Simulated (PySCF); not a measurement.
Delta-SCF ions had no search for a lower state. Excitations are Tamm–Dancoff values on a coarser integration grid. The basis has no diffuse functions, so Rydberg states are missing or too high.

Cartesian coordinates (Å):
SMILES: C1C(C1)OC
```xyz
13

C      1.9202    -0.2214    -0.3809
O      0.9705    -0.0155     0.6483
C     -0.3104    -0.4341     0.2905
C     -1.1790     0.4867    -0.5197
C     -1.4447     0.2607     0.9540
H      1.6549     0.3368    -1.2859
H      2.0050    -1.2845    -0.6378
H      2.8800     0.1316    -0.0071
H     -0.3943    -1.5033     0.1063
H     -0.7511     1.4404    -0.7981
H     -1.8590     0.0605    -1.2453
H     -2.3071    -0.3225     1.2467
H     -1.1851     1.0646     1.6289
```
Charge 0, spin multiplicity 1.

Task: What LUMO, vertical ionisation energy (Delta-SCF), S1 oscillator strength, HOMO, T1 excitation (TDA), HOMO–LUMO gap, dipole moment and total energy does PySCF 2.14.0 with M06-2X/def2-TZVP // B3LYP-D3(BJ)/def2-TZVP give?

Result: 
* **LUMO**: 2.17 eV
* **vertical ionisation energy (Delta-SCF)**: 9.62 eV
* **S1 oscillator strength**: 0.019
* **HOMO**: -8.63 eV
* **T1 excitation (TDA)**: 7.65 eV
* **HOMO–LUMO gap**: 10.81 eV
* **dipole moment**: 1.25 D
* **total energy**: -232.3968 Ha
